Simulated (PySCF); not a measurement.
Compounds:
1. `InChI=1S/C5H7N3O/c1-2-8-5(4-9)3-6-7-8/h3-4H,2H2,1H3`
2. `C#CC[SiH3]`, C$_{3}$H$_{6}$Si
3. `O=Cc1ccpcn1`, C$_{5}$H$_{4}$NOP
4. perfluorosuccinyl chloride, C$_{4}$Cl$_{2}$F$_{4}$O$_{2}$
5. `CC(C)(C)C(N)=O`, C$_{5}$H$_{11}$NO
6. `CC(=O)NC(C)C`, C$_{5}$H$_{11}$NO
7. `InChI=1S/C3H6Si/c4-3-1-2-3/h1-3H,4H3`
8. SMILES Cc1nnc(C=O)n1C, C$_{5}$H$_{7}$N$_{3}$O

- geometry from GFN2-xTB
- PBE0/pcSseg-1 with gauge-including orbitals
- code: PySCF 2.14.0 with density-fitted response routines
- one conformer, fast rotation and ring inversion assumed for equivalent nuclei, no relativistic terms, isolated molecule

Chemical shifts δ = σref − σ; TMS for 1H (31.72 ppm), 13C (186.93 ppm), all at this level. Acid and N–H amide carbonyl carbons lie up to 10 ppm further downfield in solution (hydrogen bonding). Shifts are as computed. Against solution values, carbons near 30 ppm lie about +3 ppm off and those near 130 ppm about +5 ppm; carbons on Cl a further +6 ppm. Of 1211 compounds with measured shifts, 218 miss one by over three times the rms of a fit or turn the order of signals round; such compounds aren't used in these exercises. Groups on amide-type nitrogens are kept apart (slow C–N rotation). Carbons bonded to Cl come out too deshielded. OH and NH positions are gas-phase values without hydrogen bonding to other molecules.

Task: Which show a 1H signal above 9 ppm from a carbon-bound hydrogen?

Result: 1 (10.35: hydrogen on an aldehyde carbonyl carbon); 3 (10.95, 10.47, 10.06: hydrogen on an aromatic CH next to a ring nitrogen, hydrogen on an aldehyde carbonyl carbon, hydrogen on an aromatic CH); 8 (10.29: hydrogen on an aldehyde carbonyl carbon).

Task: Which show a 1H signal between 6.5 and 9 ppm from a carbon-bound hydrogen?

Result: 1 (8.20: hydrogen on an aromatic CH next to a ring nitrogen); 3 (8.59: hydrogen on an aromatic CH); 7 (7.39: hydrogen on an alkene CH).

Task: Which show a 13C signal between 60 and 100 ppm?

Result: 2 (85.8, 73.3: alkyne carbon, terminal alkyne carbon).

Task: Which give exactly 4 13C signals?

Result: 6 (δ 167.2, 41.3, 25.9, 24.6).

Time and hardware: 8 timed runs behind this (PBE0/pcSseg-1 NMR shielding; inputs of 10 to 18 atoms) took 14 to 64 s of wall time each (median 33 s), on one thread of various Arm Neoverse processors (where recorded). Some hosts were shared with other jobs, which can slow a run.
